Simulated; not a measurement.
# Nudged elastic band run: LiY16

input.yaml

```yaml
crystal:
  lattice:
    - [-3.65, -6.321985, 0.0]
    - [5.475, -3.160993, 0.0]
    - [0.0, 0.0, 11.4683]
  atoms:
    - { symbol: "Y", position: [0.75089936, 0.49901735, -0.00720858] }
    - { symbol: "Y", position: [0.50212735, 0.33391701, 0.25176148] }
    - { symbol: "Y", position: [0.75097517, 0.57518494, 0.49274116] }
    - { symbol: "Y", position: [0.50211468, 0.33391918, 0.73367911] }
    - { symbol: "Y", position: [0.50028493, 0.00209577, -0.00728289] }
    - { symbol: "Y", position: [0.25079038, 0.8220059, 0.23420182] }
    - { symbol: "Y", position: [0.45745288, -0.03459758, 0.49261159] }
    - { symbol: "Y", position: [0.2507997, 0.82205525, 0.75116885] }
    - { symbol: "Y", position: [0.25090482, 0.49433176, -0.007342] }
    - { symbol: "Y", position: [-0.00032428, 0.33393345, 0.25175684] }
    - { symbol: "Y", position: [0.25080662, 0.48697709, 0.49271281] }
    - { symbol: "Y", position: [-0.00033564, 0.33397332, 0.73374311] }
    - { symbol: "Y", position: [0.00133898, 0.0021136, -0.0072835] }
    - { symbol: "Y", position: [0.75084332, 0.84201877, 0.24024605] }
    - { symbol: "Y", position: [0.04418329, -0.03445785, 0.49265822] }
    - { symbol: "Y", position: [0.75078899, 0.84184419, 0.74528624] }
    - { symbol: Li, position: [0.75074925, 0.17259944, 0.49320788] }
basis:
  ecutwfc: 420.0
kpoints:
  mp_grid: { grid: [3, 3, 2] }
hamiltonian:
  xc: lda
scf:
  occupations: { method: gaussian, width: 0.05 }
  lower_state_search: "off"
neb:
  images: 5
  f_tol: 0.03
  initial_path: linear
  max_iterations: 24
  optimiser: fire
  final_atoms:
    - { symbol: "Y", position: [0.7498226, 0.57546596, 0.00711146] }
    - { symbol: "Y", position: [0.50111188, 0.33389627, 0.24810486] }
    - { symbol: "Y", position: [0.7498219, 0.49903349, 0.50715119] }
    - { symbol: "Y", position: [0.50111025, 0.3339125, 0.76617016] }
    - { symbol: "Y", position: [0.45640365, -0.0343119, 0.00700208] }
    - { symbol: "Y", position: [0.24981629, 0.82206899, 0.26552457] }
    - { symbol: "Y", position: [0.49939722, 0.00219809, 0.50710362] }
    - { symbol: "Y", position: [0.24981029, 0.82200941, 0.74858307] }
    - { symbol: "Y", position: [0.24981619, 0.48699693, 0.00718332] }
    - { symbol: "Y", position: [-0.00145992, 0.33389185, 0.24813664] }
    - { symbol: "Y", position: [0.2498311, 0.49419742, 0.50708699] }
    - { symbol: "Y", position: [-0.00145897, 0.33392311, 0.76616654] }
    - { symbol: "Y", position: [0.0432156, -0.03430673, 0.00699139] }
    - { symbol: "Y", position: [0.74979974, 0.84183232, 0.25970532] }
    - { symbol: "Y", position: [0.00023745, 0.00220696, 0.50708379] }
    - { symbol: "Y", position: [0.74981307, 0.84182329, 0.75448271] }
    - { symbol: Li, position: [0.74980847, 0.17285204, 0.00758678] }
  order_check: false
```

Run as:

```bash
$ dft run input.yaml --threads 4 --pin off --max-ram 10240MiB --backend cpu --events-out ev --progress --plain --runs-dir out
```

Output, in part (warnings, iteration lines):

```
NEB end point (image 0): max|allowed force component| = 3.932e-3 eV/Å (the criterion of neb.relax_end_points is 1.000e-2)
NEB end point (image 6): max|allowed force component| = 2.309e-3 eV/Å (the criterion of neb.relax_end_points is 1.000e-2)
NEB iter   1: max|band force component| = 3.373e0 eV/Å  barrier→ = 2.7653 eV  barrier← = 2.7654 eV  Δτ_max = 0.0508 Å  (60 SCF iters)
NEB iter   2: max|band force component| = 2.870e0 eV/Å  barrier→ = 2.2253 eV  barrier← = 2.2253 eV  Δτ_max = 0.0945 Å  (38 SCF iters)
NEB iter   3: max|band force component| = 1.995e0 eV/Å  barrier→ = 1.4131 eV  barrier← = 1.4131 eV  Δτ_max = 0.1262 Å  (41 SCF iters)
NEB iter   4: max|band force component| = 1.131e0 eV/Å  barrier→ = 0.6915 eV  barrier← = 0.6915 eV  Δτ_max = 0.1431 Å  (43 SCF iters)
NEB iter   5: max|band force component| = 4.871e-1 eV/Å  barrier→ = 0.3698 eV  barrier← = 0.3698 eV  CI = image 2  Δτ_max = 0.1408 Å  (42 SCF iters)
NEB iter   6: max|band force component| = 9.863e-1 eV/Å  barrier→ = 0.3047 eV  barrier← = 0.3047 eV  CI = image 2  Δτ_max = 0.0036 Å  (42 SCF iters)
NEB iter   7: max|band force component| = 9.489e-1 eV/Å  barrier→ = 0.3003 eV  barrier← = 0.3003 eV  CI = image 2  Δτ_max = 0.0070 Å  (26 SCF iters)
NEB iter   8: max|band force component| = 8.762e-1 eV/Å  barrier→ = 0.2920 eV  barrier← = 0.2920 eV  CI = image 2  Δτ_max = 0.0102 Å  (30 SCF iters)
NEB iter   9: max|band force component| = 7.724e-1 eV/Å  barrier→ = 0.2805 eV  barrier← = 0.2805 eV  CI = image 2  Δτ_max = 0.0130 Å  (31 SCF iters)
NEB iter  10: max|band force component| = 6.432e-1 eV/Å  barrier→ = 0.2670 eV  barrier← = 0.2670 eV  CI = image 2  Δτ_max = 0.0152 Å  (33 SCF iters)
NEB iter  11: max|band force component| = 4.958e-1 eV/Å  barrier→ = 0.2528 eV  barrier← = 0.2528 eV  CI = image 2  Δτ_max = 0.0167 Å  (33 SCF iters)
NEB iter  12: max|band force component| = 3.383e-1 eV/Å  barrier→ = 0.2392 eV  barrier← = 0.2392 eV  CI = image 2  Δτ_max = 0.0193 Å  (33 SCF iters)
NEB iter  13: max|band force component| = 2.087e-1 eV/Å  barrier→ = 0.2264 eV  barrier← = 0.2264 eV  CI = image 2  Δτ_max = 0.0209 Å  (36 SCF iters)
NEB iter  14: max|band force component| = 2.350e-1 eV/Å  barrier→ = 0.2163 eV  barrier← = 0.2163 eV  CI = image 2  Δτ_max = 0.0204 Å  (37 SCF iters)
NEB iter  15: max|band force component| = 2.784e-1 eV/Å  barrier→ = 0.2108 eV  barrier← = 0.2108 eV  CI = image 2  Δτ_max = 0.0188 Å  (36 SCF iters)
NEB iter  16: max|band force component| = 3.577e-1 eV/Å  barrier→ = 0.2105 eV  barrier← = 0.2105 eV  CI = image 2  Δτ_max = 0.0028 Å  (36 SCF iters)
NEB iter  17: max|band force component| = 3.312e-1 eV/Å  barrier→ = 0.2099 eV  barrier← = 0.2099 eV  CI = image 2  Δτ_max = 0.0054 Å  (25 SCF iters)
NEB iter  18: max|band force component| = 2.829e-1 eV/Å  barrier→ = 0.2089 eV  barrier← = 0.2089 eV  CI = image 2  Δτ_max = 0.0075 Å  (27 SCF iters)
NEB iter  19: max|band force component| = 2.695e-1 eV/Å  barrier→ = 0.2077 eV  barrier← = 0.2078 eV  CI = image 2  Δτ_max = 0.0093 Å  (29 SCF iters)
NEB iter  20: max|band force component| = 2.509e-1 eV/Å  barrier→ = 0.2069 eV  barrier← = 0.2069 eV  CI = image 2  Δτ_max = 0.0114 Å  (29 SCF iters)
NEB iter  21: max|band force component| = 2.280e-1 eV/Å  barrier→ = 0.2067 eV  barrier← = 0.2067 eV  CI = image 2  Δτ_max = 0.0133 Å  (30 SCF iters)
NEB iter  22: max|band force component| = 2.021e-1 eV/Å  barrier→ = 0.2072 eV  barrier← = 0.2072 eV  CI = image 2  Δτ_max = 0.0166 Å  (31 SCF iters)
NEB iter  23: max|band force component| = 1.735e-1 eV/Å  barrier→ = 0.2086 eV  barrier← = 0.2086 eV  CI = image 2  Δτ_max = 0.0198 Å  (33 SCF iters)
NEB iter  24: max|band force component| = 1.657e-1 eV/Å  barrier→ = 0.2107 eV  barrier← = 0.2107 eV  CI = image 2  Δτ_max = 0.0229 Å  (34 SCF iters)
Error: NEB band did not converge after 24 iterations: max|band force component| = 1.66e-1 eV/Å (threshold 3.0e-2); raise `neb.max_iterations` in a new run, which can start from the last band evaluated (`neb.initial_path`, with `crystal.atoms` and `neb.final_atoms` set to its first and last images), …
```

The run ended unconverged. The band didn't meet its force threshold, so its energies are provisional: the largest band force was still 0.17 eV/Å, and over the last iterations the top stayed at 0.21 eV. Limits of this set-up: coarse k mesh, a small cell, in which the defect meets its images.

Final band (atoms are numbered from 1 in the order of the input):

| image | path coordinate (Å) | energy (eV) | Y3–Li17 (Å) | Y7–Li17 (Å) | Y15–Li17 (Å) |
| --- | --- | --- | --- | --- | --- |
| 0 | 0.00 | 0.000 | 2.55 | 2.51 | 2.51 |
| 1 | 0.98 | 0.145 | 2.66 | 2.62 | 2.63 |
| 2 | 1.94 | 0.211 | 2.89 | 2.88 | 2.88 |
| 3 | 3.09 | 0.006 | 3.50 | 3.42 | 3.42 |
| 4 | 4.20 | 0.164 | 4.40 | 4.34 | 4.34 |
| 5 | 5.27 | 0.168 | 5.24 | 5.21 | 5.21 |
| 6 | 6.32 | 0.000 | 6.09 | 6.11 | 6.11 |

The run took 28 min on 4 threads of Intel(R) Xeon(R) Platinum 8375C CPU @ 2.90GHz (Ice Lake), with other jobs on the host, peak memory 3.9 GiB.
